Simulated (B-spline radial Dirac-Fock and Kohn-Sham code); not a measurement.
## Pu⁵³⁺: scattering cross sections and density moments

System: plutonium as Pu⁵³⁺ in the configuration [Kr] 4d5.

Level of theory: configuration-average Dirac-Fock orbitals; a radial B-spline solver.

| Quantity | Value |
| --- | --- |
| Sum of ⟨r⟩ | 6.786 bohr |
| Sum of ⟨r²⟩ | 1.737 bohr² |
| Sum of ⟨1/r⟩ | 715.47 per bohr |
| Langevin diamagnetic susceptibility | -1.38 × 10⁻⁶ cm³/mol |
| Lamb shielding (α²/3)Σ⟨1/r⟩ | 12700 ppm |

Coherent scattering is the Thomson cross section weighted by f₀², without anomalous dispersion; incoherent scattering is Klein-Nishina weighted by S. The Lamb formula is the non-relativistic shielding expression. Electron correlation is left out. A dash stands where the photon energy is too low for the approximation behind that column; near and below the binding energies the other columns are rough too.

```
hν (keV)  coherent (b)  incoherent (b)  incoherent per electron (b)
       1          1116               –                            –
       2          1109               –                            –
       5          1064               –                            –
  8.0478         987.6               –                            –
      10         928.2               –                            –
 17.4793         690.0           4.366                        0.106
      20         619.9           5.131                        0.125
    1000         1.324           8.434                        0.206
```

Incoherent scattering overtakes coherent scattering between 20 and 1000 keV.

Values without a named source are computed, but for edge energies of neutral atoms, which are taken from tables.
